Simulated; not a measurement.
Isoelectronic series with 32 electrons, each ion in its NIST ground configuration. Method: scalar-relativistic Kohn-Sham, PBE, spin-polarised, spherical densities, finite nucleus; open shells are filled with parallel spins first (spin-orbit coupling, left out, can overturn this in heavy ions); Fermi nuclear charge, rms radius of each element as measured or else 0.836 A^(1/3) + 0.57 fm; computed with a radial shooting solver on a logarithmic mesh with Libxc functionals. Total energies (hartree) and mean radii <r> (bohr) (* marks an orbital that is empty in some or all of the ions):

ion        configuration  E (hartree)  4p down*   4p up  4s down
La25+  [Ar] 3d10 4s2 4p2   -8196.2888    0.6037  0.6033   0.5879
Nd28+  [Ar] 3d10 4s2 4p2   -9228.7511    0.5563  0.5560   0.5427
Eu31+  [Ar] 3d10 4s2 4p2  -10329.9866    0.5158  0.5156   0.5037
Dy34+  [Ar] 3d10 4s2 4p2  -11501.7140    0.4807  0.4805   0.4696
Tm37+  [Ar] 3d10 4s2 4p2  -12745.8160    0.4500  0.4499   0.4395
Hf40+  [Ar] 3d10 4s2 4p2  -14064.2433    0.4229  0.4227   0.4127
Re43+  [Ar] 3d10 4s2 4p2  -15459.3855    0.3987  0.3986   0.3886
Pt46+  [Ar] 3d10 4s2 4p2  -16933.6822    0.3770  0.3769   0.3669
Tl49+  [Ar] 3d10 4s2 4p2  -18489.9740    0.3574  0.3574   0.3471
Po52+  [Ar] 3d10 4s2 4p2  -20131.3093    0.3397  0.3396   0.3290
Fr55+  [Ar] 3d10 4s2 4p2  -21861.0990    0.3235  0.3234   0.3123
Th58+  [Ar] 3d10 4s2 4p2  -23683.4579    0.3086  0.3086   0.2970
Np61+  [Ar] 3d10 4s2 4p2  -25603.3372    0.2950  0.2949   0.2827
Cm64+  [Ar] 3d10 4s2 4p2  -27624.7766    0.2824  0.2823   0.2694
Es67+  [Ar] 3d10 4s2 4p2  -29754.1897    0.2707  0.2706   0.2569
No70+  [Ar] 3d10 4s2 4p2  -31997.8199    0.2598  0.2598   0.2452
Db73+  [Ar] 3d10 4s2 4p2  -34363.0781    0.2497  0.2496   0.2342

Run times: 17 timed runs behind this needed 0.16 to 0.19 s of wall time each (median 0.17 s), on one thread (processor not recorded).
